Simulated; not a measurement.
Computed with an electronic-structure code on PBE0-D4/def2-TZVP structures; ΔE is electronic, products minus reactants. CCSD(T)/CBS adds triple-zeta CCSD(T) − MP2 to the extrapolated MP2 energy (def2 sets, frozen cores). DFT in def2-TZVPP. For Ga outer-core shells are correlated without core-valence functions, which leaves a few kJ/mol of doubt a bond. Scalar relativity is left out up to krypton. One conformer a species, not always the lowest.

Consider the redistribution: `[F][Ga]([F])[O][SiH3]` + `C[O][Al]([Cl])[Cl]` → `C[O][Ga]([F])[F]` + `[SiH3][O][Al]([Cl])[Cl]`.

`[F][Ga]([F])[O][SiH3]`:

```xyz
8

F     2.392    0.931   -0.738
Ga    1.448    0.705    0.697
F     2.153    1.194    2.197
O    -0.152    0.013    0.651
Si   -1.215   -0.576   -0.458
H    -0.601   -1.691   -1.226
H    -1.623    0.495   -1.404
H    -2.402   -1.071    0.281
```

`C[O][Al]([Cl])[Cl]`:

Z-matrix (Å, degrees):
```
C
O 1 1.402
H 1 1.094 2 109.7
H 1 1.095 2 112.4 3 -120.7
H 1 1.094 2 109.7 3 118.7
Al 2 1.664 1 136.0 3 120.7
Cl 6 2.071 2 119.1 1 180.0
Cl 6 2.080 2 120.8 1 -0.0
```

`C[O][Ga]([F])[F]`:

Cartesian coordinates in Å:
```
C 1.160 0.082 0.517
O -0.158 0.599 0.552
Ga -1.422 0.020 -0.511
F -1.122 -1.235 -1.677
F -3.021 0.673 -0.444
H 1.409 -0.328 1.500
H 1.857 0.895 0.294
H 1.297 -0.706 -0.230
```

`[SiH3][O][Al]([Cl])[Cl]`:

Cartesian coordinates in Å:
```
Si -0.078 -1.399 0.567
O 0.008 0.108 -0.048
Al 0.092 1.645 -0.666
Cl -1.353 2.320 -1.990
Cl 1.643 2.908 -0.124
H 0.533 -1.425 1.920
H 0.654 -2.337 -0.322
H -1.499 -1.820 0.664
```

```json
{"level": "PBE0-D4", "ΔE (kJ/mol)": "-8.0"}
{"level": "BHLYP-D4", "ΔE (kJ/mol)": "-7.7"}
```

Question: What does CCSD(T)/CBS give? (Best estimate.)

Answer: The calculation gave: -9.1 kJ/mol. The listed levels differ from it by 1.1, 1.4 kJ/mol.

Largest T1 diagnostic among the species: 0.014.

Leaving LDA and LC-ωPBE aside and taking each functional with its dispersion term where it has one, the values, not all of them listed here, spread over 2.8 kJ/mol, from B97M-V to PBE-QIDH.

CCSD(T)/CBS has its own doubt, a few kJ/mol and more with outer-core shells, so smaller differences from it don't rank the levels.

Wall times of runs on species here (8 atoms): LC-wPBE/def2-TZVPP single point (3 runs), 2.1 to 6.5 s each on 4 threads; BHLYP-D4/def2-TZVPP single point (4 runs), 2.8 to 8 s each on 2 to 4 threads; PBE0-D4/def2-TZVP relaxation (4 runs), 12 s to 2 min each on 2 to 4 threads, plus one NVIDIA H100 GPU for one of the runs; CCSD(T)/def2-TZVPP single point (4 runs), 2.5 s to 3.3 min each on 2 to 4 threads, plus one NVIDIA H100 GPU for one of the runs. They ran on various AMD EPYC and Arm Neoverse processors (where recorded). Some hosts and some GPUs were shared with other jobs. The program was a development build.
